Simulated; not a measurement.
Reaction: H3GeO (SMILES [O][GeH3], doublet) → H3GeO (SMILES [OH][GeH2], doublet)
Each species at its own B3LYP-D3(BJ)/def2-TZVP minimum.

Wanted: isomerisation energy (electronic), in kcal/mol. UHF or UKS for unpaired electrons; spin-orbit terms are left out. Correlated methods leave the cores frozen (noble-gas shells, and filled d and f shells in the p block). No relativity. CBS(X,Y): correlation extrapolated as X^-3, Hartree-Fock from the larger set. A bracket is a step between two methods taken in the basis named.

CCSD(T)/CBS(cc-pVTZ,cc-pVQZ) + [CCSDT(Q) - CCSD(T)]/cc-pVTZ + [CCSDTQ - CCSDT(Q)]/cc-pVDZ gives -35.1 kcal/mol.

Task: How far off this value is PBE/def2-TZVPD, in which direction, and how far these levels: r2SCAN/def2-TZVPD, B3LYP/def2-TZVPD, wB97M-V/def2-TZVPD, CCSD(T)/CBS(cc-pVTZ,cc-pVQZ)?

Result: PBE gives -35.4 kcal/mol, 0.3 kcal/mol below it. Differences of the others: r2SCAN/def2-TZVPD 2.8; B3LYP/def2-TZVPD 3.0; wB97M-V/def2-TZVPD 1.4; CCSD(T)/CBS(cc-pVTZ,cc-pVQZ) -0.2 kcal/mol.
